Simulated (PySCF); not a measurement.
FH3OSiZn, SMILES [F][Zn][O][SiH3]. Atoms are numbered in the order given.

```xyz
7

Zn    -0.0711    -0.8393     0.0000
F      0.2871    -2.5259     0.0000
O     -0.5285     0.8468     0.0000
Si     0.1825     2.3344     0.0000
H      1.0487     2.5358    -1.2074
H     -0.8760     3.3862     0.0000
H      1.0487     2.5358     1.2074
```

The structure is a stationary point at r2SCAN-D4/def2-SVP. The structure was generated by enumeration; whether it is a known compound was not checked. One conformer was computed; it need not be the lowest.

These are PBE0/def2-TZVP in PySCF values and carry that method's errors.

ESP charges are fitted to the potential on shells at 1.4 to 2.0 van der Waals radii. Atomic charges (e):

| atom | meta-Löwdin | Mulliken | Löwdin | IAO | ESP fit |
|---|---|---|---|---|---|
| Zn1 | 1.41 | 0.78 | ? | 1.52 | 1.02 |
| F2 | -0.73 | -0.47 | -0.31 | -0.78 | -0.53 |
| O3 | -1.05 | -0.50 | ? | -1.13 | -0.61 |
| Si4 | 0.73 | 0.32 | ? | 0.87 | 0.31 |
| H5 | -0.13 | -0.05 | -0.05 | -0.17 | -0.08 |
| H6 | -0.11 | -0.04 | -0.05 | -0.15 | -0.03 |
| H7 | -0.13 | -0.05 | -0.05 | -0.17 | -0.08 |

Task: What belongs in the gaps? (The exact figures need the calculation; the answer reports its results.)

Result: 
- Zn1, Löwdin: 0.57
- O3, Löwdin: -0.23
- Si4, Löwdin: 0.12
